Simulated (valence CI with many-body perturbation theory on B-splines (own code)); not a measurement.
## Energy levels of Ds60+

Computed by relativistic CI+MBPT: four valence electrons over a frozen Dirac-Fock core [Kr] 4d10, a basis of 7 s, 7 p, 7 d, 7 f, 4 g, 2 h functions for each j, with the one-electron correlation potential Σ1 (screened to all orders), the two-electron term Σ2, the three-electron term Σ3, Breit, model QED; selected single and double excitations, second order for the rest, scaled by the run's own slope (own B-spline code, finite nucleus).

No measured spectrum was set against this ion. As an estimate, large intervals hold to a few tenths of a per cent, small ones and those within an open d or f shell to about a per cent. The list stops below the first excitations out of the core. The start configuration was taken from a lighter ion of the sequence.

Levels 1 to 45 of 107, with energies above the lowest level, (4f5/2^4) J=4. "Leading %" is the weight of the configuration and term that name the level; weights of strongly mixed levels are sums over their largest components and can fall short. In the jj column 3d3/2^4 stands for four electrons in 3d with j = 3/2. Lifetimes count E1, E2, E3, M1 and M2 decay at the calculated energies, and are blank where another channel may lead or the interval is too uncertain; long ones can be off by a factor of two.

```
No.  Configuration  Term   J  E (eV)  Leading %  Lifetime      g               Leading jj
  1            4f⁴    ³H   4   0.000         41            0.794           4f5/2^4 (98 %)
  2            4f⁴    ³F   2   7.133         40    23.4 s  0.848           4f5/2^4 (99 %)
  3            4f⁴    ³P   0  23.182         60   94.3 ms                  4f5/2^4 (98 %)
  4            4f⁴    ⁵I   5  35.042         64   1.33 μs  0.947     4f5/2^3 4f7/2 (98 %)
  5            4f⁴    ⁵I   4  39.002         37   1.73 μs  0.939     4f5/2^3 4f7/2 (97 %)
  6            4f⁴    ⁵F   1  40.936         56   2.71 μs  0.280     4f5/2^3 4f7/2 (99 %)
  7            4f⁴    ³K   6  41.688         44    397 μs  0.958     4f5/2^3 4f7/2 (96 %)
  8            4f⁴    ³L   7  42.488         38    307 ms  0.973     4f5/2^3 4f7/2 (98 %)
  9            4f⁴    ³G   3  42.868         47   4.23 μs  0.933     4f5/2^3 4f7/2 (99 %)
 10            4f⁴    ³M   8  43.026         35    1.79 s  0.984     4f5/2^3 4f7/2 (99 %)
 11            4f⁴    ⁵G   2  43.397         38   3.05 μs  0.785     4f5/2^3 4f7/2 (99 %)
 12            4f⁴    ⁵G   3  44.413         35   1.32 μs  1.071     4f5/2^3 4f7/2 (99 %)
 13            4f⁴    ³P   2  46.316         30   8.59 μs  1.265     4f5/2^3 4f7/2 (98 %)
 14            4f⁴    ³I   5  48.991         24   19.9 μs  1.034     4f5/2^3 4f7/2 (98 %)
 15            4f⁴    ³F   4  53.338         30   29.9 μs  1.095     4f5/2^3 4f7/2 (98 %)
 16            4f⁴    ⁵D   1  56.857         56   1.93 μs  1.490     4f5/2^3 4f7/2 (99 %)
 17            4f⁴    ³H   6  60.519         29    233 μs  1.031     4f5/2^3 4f7/2 (97 %)
 18            4f⁴    ³G   4  60.570         24   23.2 μs  1.057     4f5/2^3 4f7/2 (93 %)
 19            4f⁴    ³H   5  64.785         26   25.8 μs  1.072     4f5/2^3 4f7/2 (91 %)
 20            4f⁴    ³F   3  64.804         28   56.7 μs  1.114     4f5/2^3 4f7/2 (94 %)
 21            4f⁴    ⁵D   2  65.028         29   17.6 μs  1.215     4f5/2^3 4f7/2 (92 %)
 22            4f⁴    ⁵I   6  73.857         64    741 ns  1.021   4f5/2^2 4f7/2^2 (98 %)
 23            4f⁴    ⁵I   7  77.698         45   1.40 μs  1.041   4f5/2^2 4f7/2^2 (96 %)
 24            4f⁴    ³M   8  79.185         39   1.55 μs  1.051   4f5/2^2 4f7/2^2 (98 %)
 25            4f⁴    ³H   4  80.160         25    752 ns  0.992   4f5/2^2 4f7/2^2 (98 %)
 26            4f⁴    ⁵I   5  80.318         22    980 ns  1.077   4f5/2^2 4f7/2^2 (96 %)
 27            4f⁴    ⁵F   2  81.365         61    920 ns  0.978   4f5/2^2 4f7/2^2 (99 %)
 28            4f⁴    ³G   3  81.897         43    989 ns  0.961   4f5/2^2 4f7/2^2 (99 %)
 29            4f⁴    ³P   1  83.337         62   1.39 μs  1.001   4f5/2^2 4f7/2^2 (99 %)
 30            4f⁴    ⁵S   2  83.656         43   1.10 μs  1.322   4f5/2^2 4f7/2^2 (97 %)
 31            4f⁴    ³M   9  83.680         74   2.18 μs  1.027  4f5/2^2 4f7/2^2 (100 %)
 32            4f⁴    ³L   8  84.495         58   4.52 μs  1.007   4f5/2^2 4f7/2^2 (99 %)
 33            4f⁴    ³F   4  85.080         41   1.50 μs  1.201   4f5/2^2 4f7/2^2 (98 %)
 34            4f⁴    ³P   0  86.235         89                    4f5/2^2 4f7/2^2 (99 %)
 35            4f⁴    ³I   6  86.384         42   2.47 μs  1.022   4f5/2^2 4f7/2^2 (98 %)
 36            4f⁴    ³H   5  86.497         35   2.06 μs  1.025   4f5/2^2 4f7/2^2 (97 %)
 37            4f⁴    ³F   2  86.687         38   1.02 μs  0.720   4f5/2^2 4f7/2^2 (99 %)
 38            4f⁴    ⁵G   4  86.938         39    998 ns  1.088   4f5/2^2 4f7/2^2 (94 %)
 39            4f⁴    ³D   3  87.827         36   2.14 μs  1.153   4f5/2^2 4f7/2^2 (96 %)
 40            4f⁴    ³I   7  87.878         35            1.028   4f5/2^2 4f7/2^2 (98 %)
 41            4f⁴    ¹I   6  88.943         33   3.15 μs  1.057   4f5/2^2 4f7/2^2 (96 %)
 42            4f⁴    ¹N  10  90.438         60    835 μs  1.030   4f5/2^2 4f7/2^2 (98 %)
 43            4f⁴    ³H   4  92.159         40   1.67 μs  1.088   4f5/2^2 4f7/2^2 (99 %)
 44            4f⁴    ³H   5  92.769         29            1.054   4f5/2^2 4f7/2^2 (94 %)
 45            4f⁴    ³K   6  93.396         41   1.91 μs  1.061   4f5/2^2 4f7/2^2 (97 %)
```

Where two levels of one J and parity lie close, their mixing, g and order are uncertain.

The ionisation energy to 4f³ ⁴I°9/2 of the next ion comes out as 3810.3 eV. All 107 levels together are meant to be complete up to 327.560 eV.

Run time: the calculation behind this needed 2.1 min of wall time on one thread of Intel Xeon at 2.3 GHz. The host was shared with other jobs, which can slow a run.
